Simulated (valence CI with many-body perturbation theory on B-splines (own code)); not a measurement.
## E1 line list for At LXXX

Level of theory: relativistic CI+MBPT: four valence electrons over a frozen Dirac-Fock core [He], radial functions for each j: 11 s, 11 p, 9 d, 7 f, 5 g, 2 h, 1 i, with the one-electron correlation potential Σ1, the two-electron term Σ2, the three-electron term Σ3, Breit, model QED; selected CI, second order for the rest (own B-spline code, finite nucleus).

The last digits are not significant, and no measured levels were compared; by estimate large intervals hold to a few tenths of a per cent, small ones and those within an open d or f shell to about a per cent. Among the levels kept, up to 270 cm⁻¹ of a level comes from second order outside the variational space, and about a tenth of that is noise between levels of different J, which matters for small intervals.

Lines 201 to 228 of 228 in falling wavelength, among levels below 18805 eV, chosen from the strongest by gf and those to the six lowest levels. Wavelengths and rates use the calculated energies. Electric multipoles are in the length gauge, E1 and E2 with the static RPA response of the core. Weak lines are less certain than strong ones. Lines between different terms over intervals too small for the method are left out, as are lines whose strength nearly cancels. The highest levels of a list are the least certain.

Levels are named by their leading jj configuration (3d3/2^4 stands for four electrons in 3d with j = 3/2), which in mixed levels can hold well under half, so a name can repeat and another be missing. Letters in brackets count levels of one name in rising energy.

```tsv
λ vac (Å)	Upper	Lower	A (s⁻¹)	S (a.u.)
0.7936	(2s^2 2p3/2 3d3/2) J=1	(2s^2 2p1/2 2p3/2) J=2	4.71e+14	3.49e-04
0.7935	(2s 2p1/2 2p3/2 3d3/2) J=3 [c]	(2s 2p1/2^2 2p3/2) J=2	4.58e+13	7.90e-05
0.7934	(2s^2 2p3/2 3d3/2) J=2	(2s^2 2p1/2 2p3/2) J=1	1.37e+15	1.69e-03
0.7927	(2s^2 2p3/2 3d3/2) J=1	(2s^2 2p1/2 2p3/2) J=1	2.28e+15	1.68e-03
0.7923	(2s^2 2p3/2 3d3/2) J=0	(2s^2 2p1/2 2p3/2) J=1	2.77e+15	6.80e-04
0.7868	(2s 2p1/2 2p3/2 3p3/2) J=3 [a]	(2s^2 2p1/2 2p3/2) J=2	4.87e+13	8.20e-05
0.7853	(2s 2p1/2 2p3/2 3p3/2) J=2 [a]	(2s^2 2p1/2 2p3/2) J=2	8.92e+13	1.07e-04
0.7853	(2s 2p1/2 2p3/2 3p3/2) J=1 [a]	(2s^2 2p1/2 2p3/2) J=1	5.47e+14	3.92e-04
0.7844	(2s 2p1/2 2p3/2 3p3/2) J=2 [a]	(2s^2 2p1/2 2p3/2) J=1	3.56e+14	4.24e-04
0.7841	(2s^2 2p3/2 3d5/2) J=2	(2s^2 2p1/2 2p3/2) J=2	2.10e+13	2.50e-05
0.7837	(2s 2p1/2 2p3/2 3p3/2) J=2 [b]	(2s^2 2p1/2 2p3/2) J=2	4.28e+14	5.08e-04
0.7835	(2s^2 2p3/2 3d5/2) J=3	(2s^2 2p1/2 2p3/2) J=2	2.07e+14	3.44e-04
0.7834	(2s 2p1/2 2p3/2 3p3/2) J=0 [a]	(2s^2 2p1/2 2p3/2) J=1	8.56e+14	2.03e-04
0.7833	(2s^2 2p3/2 3d5/2) J=2	(2s^2 2p1/2 2p3/2) J=1	1.05e+14	1.25e-04
0.7830	(2s 2p1/2^2 3p3/2) J=1	(2s^2 2p1/2^2) J=0	8.57e+14	6.09e-04
0.7829	(2s 2p1/2 2p3/2 3p3/2) J=1 [b]	(2s^2 2p1/2 2p3/2) J=2	8.25e+14	5.86e-04
0.7828	(2s 2p1/2 2p3/2 3p3/2) J=2 [b]	(2s^2 2p1/2 2p3/2) J=1	1.77e+13	2.10e-05
0.7828	(2s 2p1/2 2p3/2 3p3/2) J=3 [b]	(2s^2 2p1/2 2p3/2) J=2	2.98e+14	4.94e-04
0.7823	(2s^2 2p3/2 3d5/2) J=1	(2s^2 2p1/2 2p3/2) J=2	5.92e+13	4.20e-05
0.7820	(2s 2p1/2 2p3/2 3p3/2) J=1 [b]	(2s^2 2p1/2 2p3/2) J=1	1.85e+13	1.31e-05
0.7797	(2s 2p1/2 2p3/2 3p3/2) J=2 [c]	(2s^2 2p1/2 2p3/2) J=2	6.02e+13	7.04e-05
0.7796	(2s 2p1/2 2p3/2 3p3/2) J=3 [c]	(2s^2 2p1/2 2p3/2) J=2	3.42e+14	5.59e-04
0.7789	(2s 2p1/2 2p3/2 3p3/2) J=2 [c]	(2s^2 2p1/2 2p3/2) J=1	4.35e+14	5.07e-04
0.7786	(2s 2p1/2 2p3/2 3p3/2) J=2 [d]	(2s^2 2p1/2 2p3/2) J=2	3.27e+14	3.81e-04
0.7785	(2s 2p1/2 2p3/2 3p3/2) J=1 [c]	(2s^2 2p1/2 2p3/2) J=2	8.24e+13	5.76e-05
0.7777	(2s 2p1/2 2p3/2 3p3/2) J=2 [d]	(2s^2 2p1/2 2p3/2) J=1	1.55e+13	1.80e-05
0.7776	(2s 2p1/2 2p3/2 3p3/2) J=1 [c]	(2s^2 2p1/2 2p3/2) J=1	3.04e+14	2.11e-04
0.7772	(2s 2p1/2 2p3/2 3p3/2) J=1 [d]	(2s^2 2p1/2 2p3/2) J=1	2.00e+13	1.39e-05
```

The calculation behind this took 3.3 min (wall time) on one thread of Arm Neoverse V2. The host was shared, so the time is rough.
